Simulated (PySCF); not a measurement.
## NMR parameters of trans-Sn(OMe2)2F4

trans-Sn(OMe2)2F4, C4H12F4O2Sn.

Geometry (Å), atoms numbered from 1 in this order:
```xyz
23

Sn   -0.0095    0.0015   -0.0030
O     0.1474    0.1825    2.1796
C    -0.4564    1.3137    2.7947
C     1.3221   -0.3210    2.8033
H    -1.3750    1.5230    2.2350
H     0.2156    2.1839    2.7485
H    -0.6987    1.0645    3.8390
H     2.1289    0.4269    2.7689
H     1.0864   -0.5897    3.8441
H     1.6197   -1.2132    2.2409
O    -0.1606   -0.1869   -2.1860
C    -1.3304    0.3164   -2.8182
C     0.4429   -1.3227   -2.7923
H    -1.6311    1.2106   -2.2606
H    -2.1384   -0.4303   -2.7877
H    -1.0876    0.5826   -3.8582
H    -0.2384   -2.1864   -2.7586
H     0.7045   -1.0756   -3.8324
H     1.3493   -1.5415   -2.2167
F     1.9336    0.0237   -0.1293
F    -1.9538   -0.0235    0.1062
F    -0.0944    1.9425   -0.1289
F     0.0787   -1.9391    0.1339
```

GIAO calculations in PySCF 2.14.0 with density-fitted response routines on the PBE0-D3(BJ)/def2-SVP structure: isolated species, scalar relativity only through the core potential, equivalent atoms averaged; basis pcSseg-1 (def2-TZVP on Sn).

(1) Give the isotropic shieldings (ppm) with PBE0, wB97X-D.

(2) And the chemical shifts, against references computed in the same way?

(3) Which part of the shielding of F20/F21/F22/F23 depends on the functional?

Results:

(1) 
| atoms | environment | PBE0 | wB97X-D |
| --- | --- | --- | --- |
| F20/F21/F22/F23 | fluorine bonded to Sn | 326.4 | 334.1 |
| O2/O11 | oxygen bonded to 2 C, Sn | 305.8 | 310.1 |
| C3/C4/C12/C13 | carbon bonded to O, 3 H | 121.5 | 121.4 |
| H5/H6/H7/H8/H9/H10/H14/H15/H16/H17/H18/H19 | hydrogen on a carbon bonded to O | 27.55 | 27.67 |
| HOMO–LUMO gap (eV) | – | 8.27 | 12.02 |

(2) 
```
                                     atoms  nucleus, reference    PBE0  wB97X-D
                           F20/F21/F22/F23          19F, CFCl3  -149.1   -146.9
                                    O2/O11            17O, H2O    28.8     23.1
                             C3/C4/C12/C13            13C, TMS    63.0     63.1
H5/H6/H7/H8/H9/H10/H14/H15/H16/H17/H18/H19             1H, TMS    3.71     3.71
```

(3) Diamagnetic: PBE0 479, wB97X-D 479 ppm; paramagnetic: PBE0 -152, wB97X-D -145 ppm. The diamagnetic part, set mainly by inner electrons, hardly moves; the paramagnetic part goes with low-lying magnetically allowed excitations and carries the spread.

Sn is described by an effective core potential, so it has no shielding of its own here; spin–orbit effects on the atoms bonded to it, which can be large, are absent, and the values of these neighbours are rough. Unscaled 19F shifts against computed CFCl3 carry errors that often reach 10 to 50 ppm. Experimental scales use liquid or dissolved standards, which lie at an offset from isolated H2O (liquid H2O: subtract about 36 ppm).

Wall times with 23 atoms in the input: wB97X-D/pcSseg-1 Sn:def2-TZVP NMR shielding, 49 s; PBE0/pcSseg-1 Sn:def2-TZVP NMR shielding, 53 s. They ran on 2 threads of Intel Xeon 6975P-C. Each time covers all that its run computed. The hosts were shared with other jobs, which can slow a run.
